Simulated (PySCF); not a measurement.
# Partial charges of `C#Cc1c(C)cnn1C`

C7H8N2.
Cartesian coordinates in Å at the GFN2-xTB level; atoms count from 1:
```xyz
17
C7H8N2 angstrom
C      0.6471    2.7686    0.0427
C      0.3941    1.5941    0.0243
C      0.0851    0.2276    0.0042
C     -1.1468   -0.4192   -0.0411
C     -2.4983    0.2013   -0.0821
C     -0.8097   -1.7791   -0.0380
N      0.5004   -1.9533    0.0051
N      1.0369   -0.7433    0.0308
C      2.4570   -0.5605    0.0736
H      0.8647    3.7942    0.0598
H     -3.0337   -0.1092   -0.9792
H     -3.0863   -0.1074    0.7821
H     -2.4129    1.2859   -0.0803
H     -1.4672   -2.6254   -0.0655
H      2.8061   -0.0451   -0.8241
H      2.9151   -1.5457    0.1300
H      2.7416    0.0285    0.9479
```

Density: PBE0/pcSseg-1 (PySCF); schemes: Mulliken, IAO, Hirshfeld and ESP-fitted. Geometry: GFN2-xTB; no solvent, vibrations or thermal averaging.

What partial charge does each atom carry?

In e; atoms taken as equivalent share a row and are averaged (×n: the atom named and its like, n in all):

| atom | environment | Mulliken | IAO | Hirshfeld | ESP-fitted |
| --- | --- | --- | --- | --- | --- |
| C1 | terminal alkyne carbon | -0.377 | -0.231 | -0.101 | -0.433 |
| C2 | alkyne carbon | +0.395 | -0.042 | -0.046 | +0.046 |
| C3 | substituted aromatic carbon | +0.393 | +0.010 | +0.020 | -0.131 |
| C4 | substituted aromatic carbon | -0.619 | -0.049 | -0.026 | +0.141 |
| C5 | benzylic-type carbon | -0.095 | -0.428 | -0.116 | -0.502 |
| C6 | aromatic CH next to a ring nitrogen | +0.182 | -0.093 | -0.039 | -0.074 |
| N7 | pyridine-type nitrogen | -0.208 | -0.237 | -0.140 | -0.492 |
| N8 | pyrrole-type nitrogen | -0.551 | +0.052 | +0.048 | +0.416 |
| C9 | N-methyl carbon | -0.021 | -0.314 | -0.056 | -0.297 |
| H10 | alkyne hydrogen | +0.048 | +0.206 | +0.094 | +0.312 |
| H11/H12/H13 | methyl hydrogen | +0.130 | +0.156 | +0.046 | +0.155 |
| H14 | aromatic hydrogen | +0.069 | +0.163 | +0.057 | +0.179 |
| H15/H16/H17 | methyl hydrogen | +0.131 | +0.166 | +0.055 | +0.124 |

Mean size of the charges over all atoms: ESP-fitted 0.227 e, Mulliken 0.220 e, IAO 0.164 e, Hirshfeld 0.062 e. Each set sums to the total charge, 0, to within 0.001 e. The Hirshfeld scheme divides the density at each point in proportion to the densities of the neutral, spherically averaged free atoms.

Some averages cover members that differ in this geometry: H11/H12/H13, ESP-fitted +0.144 to +0.176 e.

Lowest charge. The schemes don't all agree: Mulliken C4 (-0.619); IAO C5 (-0.428); Hirshfeld N7 (-0.140); ESP-fitted C5 (-0.502).

Highest charge. The schemes don't all agree: Mulliken C2 (+0.395); IAO H10 (+0.206); Hirshfeld H10 (+0.094); ESP-fitted N8 (+0.416).

Sum the charges by element.

```tsv
element	atoms	Mulliken	IAO	Hirshfeld	ESP-fitted
C	7	-0.141	-1.148	-0.363	-1.251
N	2	-0.758	-0.185	-0.092	-0.077
H	8	+0.899	+1.334	+0.455	+1.328
```

How closely do the schemes follow one another over all atoms?

Correlation coefficient and root-mean-square difference: IAO with Hirshfeld 0.93, 0.131 e; Hirshfeld with ESP-fitted 0.90, 0.210 e; IAO with ESP-fitted 0.87, 0.138 e; Mulliken with IAO 0.33, 0.283 e; Mulliken with Hirshfeld 0.30, 0.267 e; Mulliken with ESP-fitted 0.07, 0.375 e.

How many electrons does the IAO scheme count on C5?

Z − q = 6 − (-0.428) = 6.428.

The run behind these numbers computed NMR shieldings as well. On an Arm Neoverse V1 with one thread, no GPU, on a shared host, this took 29 s of wall time and 0.85 GiB of memory at its peak.
